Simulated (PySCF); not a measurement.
Two species compared at the same levels of theory.

First species: C₇H₁₁N₃.
SMILES: `c1nn(nc1)C1CCCC1`

Second species: C6H9FO2.
Cartesian coordinates in Å at the GFN2-xTB level; atoms count from 1:
```xyz
18
C6H9FO2 angstrom
O      1.2710    1.0146    1.6426
C      1.5839    0.9670    0.4876
C      0.7798    0.3137   -0.6159
F      1.5070    0.4908   -1.7922
C      0.6038   -1.1939   -0.3864
C     -0.4321   -1.4484    0.7120
O     -1.6628   -0.8341    0.4156
C     -1.5347    0.5648    0.3347
C     -0.5917    0.9784   -0.7982
H      2.5245    1.4134    0.1153
H      1.5589   -1.6491   -0.1209
H      0.2570   -1.6287   -1.3265
H     -0.6398   -2.5172    0.7907
H     -0.0483   -1.0828    1.6753
H     -2.5391    0.9490    0.1481
H     -1.1667    0.9663    1.2895
H     -0.4844    2.0635   -0.8284
H     -0.9950    0.6389   -1.7546
```

Levels: PBE0/pcSseg-1 for HOMO energy, LUMO energy and HOMO–LUMO gap. Geometries: GFN2-xTB. Each species is one conformer at its optimised geometry, gas phase, non-relativistic unless stated. Electronic properties by PySCF.

Values for the first species:

| Property | Result |
| --- | --- |
| HOMO energy | -7.45 eV |
| LUMO energy | 0.10 eV |
| HOMO–LUMO gap | 7.55 eV |

Question: Estimate the same properties for the second species, and the change in each.

Answer: 
```tsv
property	first	second	second less first
HOMO energy	-7.45 eV	-7.51 eV	-0.06 eV
LUMO energy	0.10 eV	-1.25 eV	-1.35 eV
HOMO–LUMO gap	7.55 eV	6.26 eV	-1.29 eV
```

Cost: of two timed runs behind this (PBE0/pcSseg-1 NMR shielding; inputs of 18 to 21 atoms), the shorter took 2.1 min of wall time and the longer 2.3 min, on one thread (processor not recorded).
